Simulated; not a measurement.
Db I, 105 electrons, occupied as [Rn] 5f14 6d4 7s1 (not the ground configuration).

Method: scalar-relativistic Kohn-Sham, r2SCAN, spin-unpolarised, spherical densities, finite nucleus; meta-GGA in the generalised Kohn-Sham scheme; Fermi nuclear charge, rms radius 5.96 fm (estimated from 0.836 A^(1/3) + 0.57 fm); computed with a radial shooting solver on a logarithmic mesh with Libxc functionals.

Energy parts (eV):
| part | energy |
|---|---|
| total | -1073570.03 |
| kinetic | 1351355.69 |
| electron-nucleus | -2799161.42 |
| Hartree | 390650.87 |
| exchange-correlation | -16415.17 |

Orbitals (lengths in bohr, moments of r in powers of bohr; <r^-3> diverges for s and p1/2; r(max) is where P^2 peaks):
orbital  occ.  eigenvalue (eV)  <r^-3>    r(max)
1s          2        -161794.4       -  0.006211
2s          2        -31972.73       -   0.03878
2p          6        -25054.87   85420   0.03475
3s          2        -8421.259       -    0.1111
3p          6        -6550.630   21900    0.1175
3d         10        -5250.451    2101   0.09694
4s          2        -2317.969       -    0.2463
4p          6        -1709.363    6172    0.2700
4d         10        -1211.437   553.7    0.2725
4f         14        -725.3081   128.7    0.2319
5s          2        -555.8875       -    0.4975
5p          6        -359.1141    1638    0.5610
5d         10        -183.8489   126.6    0.6208
6s          2         -84.4445       -     1.025
6p          6         -37.1240   262.8     1.251
5f         14         -23.0748   18.07    0.7202
7s          1          -6.0805       -     2.683
6d          4          -2.4181   6.987     1.836

The highest occupied level is 6d at -2.418 eV. The electron density at the nucleus is 2.136e+07 e/bohr^3 (large components only).

Run time: the calculation behind this took 0.15 s on one thread (processor not recorded).
